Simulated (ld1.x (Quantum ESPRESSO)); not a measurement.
**Configuration tests for gadolinium (ultrasoft)**

```
Element                 : Gd (Z = 64)
Generator               : ld1.x (Quantum ESPRESSO) 7.5
Type                    : ultrasoft
Functional              : PBE
Relativity              : scalar-relativistic
Frozen core             : [Kr] 4d10 4f7
Valence charge          : 11
Reference configuration : 5s2 5p6 5d1 6s2 6p0
Partial waves           : 5s (bound): rcut 1.70, rcutus 1.95 bohr; 6s (bound): rcut 1.70, rcutus 1.95 bohr; 5p (bound): rcut 3.00, rcutus 3.20 bohr; 6p (bound, empty): rcut 3.00, rcutus 3.20 bohr; 5d (bound): rcut 2.50, rcutus 3.35 bohr; 5d channel at 2.2 Ry: rcut 2.50, rcutus 3.35 bohr
Local potential         : all-electron potential smoothed inside 1.70 bohr (lloc = -1)
Core correction         : Bessel-smoothed model core, default radius (core density twice the valence density)
Augmentation charge     : PSQ, inside the norm-conserving radii
```

Energies are relative to the spin-unpolarised reference configuration 5s2 5p6 5d1 6s2 6p0; without spin polarisation the order of configurations can differ from experiment.

Its overlap operator is not positive definite in a basis up to 400 Ry (lowest eigenvalue p -0.69), so the file is unfit for use: the generalised eigenproblem breaks down once the basis is large enough, and its test numbers describe a broken file.

```tsv
valence configuration	charge	ΔE all-electron (eV)	error AE − PS (meV)
5s2 5p6 5d1 6s1 6p0	+1	6.645	-5.1
5s2 5p6 5d1 6s0 6p0	+2	18.745	-42
5s2 5p6 5d0 6s0 6p0	+3	38.580	-453
5s2 5p6 5d1 6s0 6p2	0	5.877	-316
5s2 5p6 5d1.5 6s1.5 6p0	0	0.844	-9.1
5s2 5p6 5d2 6s1 6p0	0	1.770	-29
5s2 5p6 5d1 6s1 6p1	0	2.869	-80
```

The ghost test of this file was not conclusive.

Run time: the run behind this took 2.7 s of wall time on one thread (processor not recorded).
